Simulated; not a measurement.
The numbers below are computed, except where a source is named.
Species: Br V. Configuration: [Ar] 3d10 4s2 4p1 (the NIST ground configuration).

Code: a radial shooting solver on a logarithmic mesh with Libxc functionals. Model: Dirac Kohn-Sham, PBEsol, spin-unpolarised, spherical densities, finite nucleus; open shells fill j = l - 1/2 first; Fermi nuclear charge, rms radius 4.1629 fm.

Energy parts (Ry):
| part | energy |
|---|---|
| total | -5201.25031 |
| kinetic | 5333.41793 |
| electron-nucleus | -12444.45865 |
| Hartree | 2087.56161 |
| exchange-correlation | -177.77120 |

Orbitals (lengths in bohr, moments of r in powers of bohr):
| orbital | occ. | eigenvalue (Ry) | <r> | small-component weight |
|---|---|---|---|---|
| 1s1/2 | 2 | -981.8403 | 0.04277 | 1.61e-02 |
| 2s1/2 | 2 | -131.2354 | 0.1894 | 3.18e-03 |
| 2p1/2 | 2 | -118.6166 | 0.1628 | 3.17e-03 |
| 2p3/2 | 4 | -115.1280 | 0.1667 | 3.10e-03 |
| 3s1/2 | 2 | -21.42188 | 0.5511 | 7.67e-04 |
| 3p1/2 | 2 | -17.03151 | 0.5563 | 7.16e-04 |
| 3p3/2 | 4 | -16.52764 | 0.5667 | 6.96e-04 |
| 3d3/2 | 4 | -8.89907 | 0.5832 | 5.78e-04 |
| 3d5/2 | 6 | -8.81848 | 0.5871 | 5.73e-04 |
| 4s1/2 | 2 | -4.94549 | 1.505 | 1.46e-04 |
| 4p1/2 | 1 | -3.88241 | 1.673 | 1.20e-04 |
| 4p3/2 | 0 | -3.82175 | 1.696 | 1.17e-04 |

The highest occupied level is 4p1/2 at -52.823 eV. Summed over all electrons, <r^2> = 15.73 bohr^2, which gives a Langevin (diamagnetic) susceptibility term of -12.5 x 10^-6 cm^3/mol. For comparison, the ionisation energy in NIST's Atomic Spectra Database is 59.60 eV (measured). In exact Kohn-Sham theory the highest level is minus the ionisation energy, but local and semilocal functionals leave it too shallow, through self-interaction and a potential that decays too fast; potentials with the right tail come closer. The density falls to 0.001 e/bohr^3 at r = 3.03 bohr. The electron density at the nucleus is 4.431e+04 e/bohr^3.

Beside tabulated values, note that spin-unpolarised runs miss the spin-polarisation part of the exchange energy of open shells.

Cost: the run behind this took 0.13 s of wall time on one thread (processor not recorded).
